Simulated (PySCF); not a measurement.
Isomers of C4H9F3Si2, mass 170.019 u with the commonest isotopes. Method: PBE0/pcSseg-1 in PySCF (dipole) on a GFN2-xTB geometry, gas phase. One conformer each, none proved a minimum here; rigid rotors.

Problem. Order these by rotational constant A, smallest first.
A. `[F:1][C:2]([F:3])([F:4])[CH2:5][CH:6]1[SiH2:7][CH2:8][SiH2:9]1` with C2–C5–C6–Si7 179°, C5–C6–Si7–C8 -132°, C6–Si7–C8–Si9 9°, Si7–C8–Si9–C6 -9°, C5–C6–Si9–C8 131°
B. `[F:1][C:2]([F:3])([F:4])[SiH2:5][SiH2:6][CH:7]1[CH2:8][CH2:9]1` with C2–Si5–Si6–C7 180°, Si5–Si6–C7–C8 -86°
C. `[F:1][C:2]([F:3])([F:4])[Si@H:5]1[CH2:6][CH2:7][CH2:8][SiH2:9]1` with C2–Si5–C6–C7 145°, Si5–C6–C7–C8 -53°, C6–C7–C8–Si9 53°, C7–C8–Si9–Si5 -26°
D. `C[Si@H]1C[Si@H](C(F)(F)F)C1`

Solution. C (1963 MHz), A (2266 MHz), D (2590 MHz), B (2981 MHz).

Problem. Order these by out-of-plane moment Σ m c² = (Ia + Ib − Ic)/2, largest first.
A. `[F:1][C:2]([F:3])([F:4])[CH2:5][CH:6]1[SiH2:7][CH2:8][SiH2:9]1` with C2–C5–C6–Si7 179°, C5–C6–Si7–C8 -132°, C6–Si7–C8–Si9 9°, Si7–C8–Si9–C6 -9°, C5–C6–Si9–C8 131°
B. `[F:1][C:2]([F:3])([F:4])[SiH2:5][SiH2:6][CH:7]1[CH2:8][CH2:9]1` with C2–Si5–Si6–C7 180°, Si5–Si6–C7–C8 -86°
C. `C[Si@H]1C[Si@H](C(F)(F)F)C1`
D. `[CH2:1]=[CH:2][SiH2:3][CH2:4][SiH2:5][C:6]([F:7])([F:8])[F:9]` with C1–C2–Si3–C4 -125°, C2–Si3–C4–Si5 -170°, Si3–C4–Si5–C6 -55°
E. `[F:1][C:2]([F:3])([F:4])[Si@H:5]1[CH2:6][CH2:7][CH2:8][SiH2:9]1` with C2–Si5–C6–C7 145°, Si5–C6–C7–C8 -53°, C6–C7–C8–Si9 53°, C7–C8–Si9–Si5 -26°

Solution. C (90.43 u·Å²), E (79.00 u·Å²), D (67.51 u·Å²), B (66.50 u·Å²), A (56.94 u·Å²).

Problem. Order these by rotational constant B, smallest first.
A. `[F:1][C:2]([F:3])([F:4])[SiH2:5][SiH2:6][CH:7]1[CH2:8][CH2:9]1` with C2–Si5–Si6–C7 180°, Si5–Si6–C7–C8 -86°
B. `C[Si@H]1C[Si@H](C(F)(F)F)C1`
C. `[F:1][C:2]([F:3])([F:4])[CH2:5][CH:6]1[SiH2:7][CH2:8][SiH2:9]1` with C2–C5–C6–Si7 179°, C5–C6–Si7–C8 -132°, C6–Si7–C8–Si9 9°, Si7–C8–Si9–C6 -9°, C5–C6–Si9–C8 131°
D. `[F:1][C:2]([F:3])([F:4])[Si@H:5]1[CH2:6][CH2:7][CH2:8][SiH2:9]1` with C2–Si5–C6–C7 145°, Si5–C6–C7–C8 -53°, C6–C7–C8–Si9 53°, C7–C8–Si9–Si5 -26°
E. `[CH2:1]=[CH:2][SiH2:3][CH2:4][SiH2:5][C:6]([F:7])([F:8])[F:9]` with C1–C2–Si3–C4 -125°, C2–Si3–C4–Si5 -170°, Si3–C4–Si5–C6 -55°

Solution. A (463.7 MHz), E (522.4 MHz), B (617.1 MHz), C (661.2 MHz), D (750.0 MHz).

| SMILES | point group | Ia (u·Å²) | Ib (u·Å²) | Ic (u·Å²) | κ | μa (D) | μb (D) | μc (D) |
| --- | --- | --- | --- | --- | --- | --- | --- | --- |
| FC(F)(F)[Si@H]1CCC[SiH2]1 | C1 | 257.40 | 673.86 | 773.25 | -0.85 | 3.06 | 0.50 | 0.51 |
| FC(F)(F)CC1[SiH2]C[SiH2]1 | C1 | 223.04 | 764.31 | 873.47 | -0.90 | 2.33 | 0.80 | 0.28 |
| FC(F)(F)[SiH2][SiH2]C1CC1 | C1 | 169.51 | 1089.93 | 1126.44 | -0.99 | 3.52 | 1.05 | 0.50 |
| C[Si@H]1C[Si@H](C(F)(F)F)C1 | Cs | 195.16 | 818.96 | 833.26 | -0.99 | 3.30 | 0.00 | 1.23 |
| C=C[SiH2]C[SiH2]C(F)(F)F | C1 | 219.39 | 967.33 | 1051.69 | -0.95 | 2.30 | 2.18 | 0.43 |

Cost: 5 timed runs behind this (PBE0/pcSseg-1 NMR shielding; inputs of 18 atoms) took 85 s to 2.7 min of wall time each (median 2.4 min), on one thread of Arm Neoverse N1 or Intel Xeon at 2.5 GHz. The hosts were shared, so the times are rough.
